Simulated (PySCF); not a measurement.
Cl4Ga2H4N2, neutral, multiplicity 1. Atoms are numbered in the order given.

```xyz
12

Ga     0.0000     0.0000     1.4487
Ga     0.0000     0.0000    -1.4487
N      1.3794     0.0000     0.0000
H      1.9841     0.8248     0.0000
H      1.9841    -0.8248     0.0000
Cl     0.0000    -1.8908     2.5003
Cl     0.0000     1.8908     2.5003
N     -1.3794     0.0000     0.0000
H     -1.9841     0.8248     0.0000
H     -1.9841    -0.8248     0.0000
Cl     0.0000    -1.8908    -2.5003
Cl     0.0000     1.8908    -2.5003
```

Geometry: B3LYP-D3(BJ)/def2-SVP. The isomer is the one that the SMILES or the coordinates give; other isomers of the formula were not compared. One conformer was computed; it need not be the lowest.

These are CAM-B3LYP/def2-SVP run with PySCF values and carry that method's errors.

Atomic charges (e):

```tsv
atom	IAO	Löwdin
Ga1	0.79	[?]
Ga2	0.79	[?]
N3	-0.72	[?]
H4	0.28	[?]
H5	0.28	[?]
Cl6	-0.32	[?]
Cl7	-0.32	[?]
N8	-0.72	[?]
H9	0.28	[?]
H10	0.28	[?]
Cl11	-0.32	[?]
Cl12	-0.32	[?]
```

Task: Some entries are withheld; supply them. (Estimate from the structure and the level; the computed values follow.)

Result: 
- Ga1, Löwdin: -0.20
- Ga2, Löwdin: -0.20
- N3, Löwdin: -0.05
- H4, Löwdin: 0.11
- H5, Löwdin: 0.11
- Cl6, Löwdin: 0.02
- Cl7, Löwdin: 0.02
- N8, Löwdin: -0.05
- H9, Löwdin: 0.11
- H10, Löwdin: 0.11
- Cl11, Löwdin: 0.02
- Cl12, Löwdin: 0.02
